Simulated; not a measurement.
Input:

Input:
```yaml
crystal:
  periodic: [false, false, false]
  atoms:
    - {symbol: Mg, position_ang: [-0.00000000, -0.00000000, -1.30205059]}
    - {symbol: Cl, position_ang: [0.00000000, 0.00000000, 0.91909453]}
basis:
  gaussian:
    orbitals: def2-TZVP
hamiltonian:
  xc: {name: PBE}
magnetization: {spin_polarized: true, initial_magnetization: 1}
relax: {f_tol: 0.003, max_steps: 100}
```

Q: What final total energy does it print?

A: -660.02458 Eh (PBE/def2-TZVP). The basis has 69 functions.
